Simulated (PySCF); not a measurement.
A scan of PaS with bad points

UHF; Pa ANO-RCC-VDZP, S ANO-RCC-VDZP; spin-free X2C with a Gaussian nucleus (PySCF 2.14); quartet, unpaired electrons σ ↑, δ ↑, φ ↑ requested.

| R (Å) | E (eV) | ⟨S²⟩ | ⟨Lz²⟩ | μ (D) |
| --- | --- | --- | --- | --- |
| 2.138 | 0.944 | 3.78 | 9.66 | -4.78 |
| 2.233 | 0.310 | 3.78 | 8.92 | -5.67 |
| 2.305 | 0.076 | 3.79 | 8.39 | -6.32 |
| 2.376 | 0.000 | 3.80 | 7.92 | -6.96 |
| 2.447 | 0.048 | 3.81 | 7.51 | -7.59 |
| 2.542 | 0.256 | 3.83 | 7.08 | -8.38 |
| 2.661 | 0.674 | 3.87 | 6.78 | -9.26 |
| 2.804 | 1.039 | 4.55 | 9.16 | -6.72 |

The run flagged 2.804 Å: there the SCF either missed its threshold or ended in another occupation than the one requested, so the fit leaves that out.
